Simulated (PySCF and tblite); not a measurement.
Values are calculated unless marked as measured or tabulated.
2 diastereomers of C₄H₆F₂O, numbered alike:

| isomer | SMILES | descriptors (one enantiomer) |
| --- | --- | --- |
| A | [F:1][C@H:2]1[CH2:3][O:4][C@H:5]([F:6])[CH2:7]1 | 2R, 5R |
| B | [F:1][C@@H:2]1[CH2:3][O:4][C@H:5]([F:6])[CH2:7]1 | 2S, 5R |

Protocol: conformer search, at most 6 conformers an isomer, GFN2-xTB geometries, energies CAM-B3LYP/pcSseg-1 (D3(BJ) added where defined), GIAO shieldings CAM-B3LYP/pcSseg-1, weights at 298.15 K with GFN2-xTB thermal terms. Programs: PySCF with density fitting and tblite.

Task: What shifts does each isomer give (ppm; of two unlike H on one atom, a is the less shielded)?

Result: 
A: ¹H (against TMS): 6.26 (H5, 1H), 5.55 (H2, 1H), 4.57 (H3a, 1H), 4.49 (H3b, 1H), 2.70 (H7a, 1H), 2.43 (H7b, 1H). ¹³C (against TMS): 120.5 (C5), 97.5 (C2), 80.6 (C3), 48.4 (C7). ¹⁹F (against CFCl3): -128.1 (F6), -186.8 (F1).

B: ¹H (against TMS): 6.04 (H5, 1H), 5.49 (H2, 1H), 4.51 (H3a, 1H), 4.44 (H3b, 1H), 2.56 (H7a, 1H), 2.54 (H7b, 1H). ¹³C (against TMS): 118.8 (C5), 96.3 (C2), 77.6 (C3), 47.5 (C7). ¹⁹F (against CFCl3): -127.7 (F6), -202.9 (F1).

Unscaled ¹⁹F shifts at such levels can be off by tens of ppm; differences between conformers or isomers are more reliable. Shifts are unscaled: against experiment ¹³C can be off by 15 ppm or more and ¹H by 0.8 ppm.

The run behind this (13 atoms in its input) took 1.9 min of wall time on one thread of Arm Neoverse V1, with a peak memory of 0.83 GiB. The host was shared with other jobs, which can slow a run.
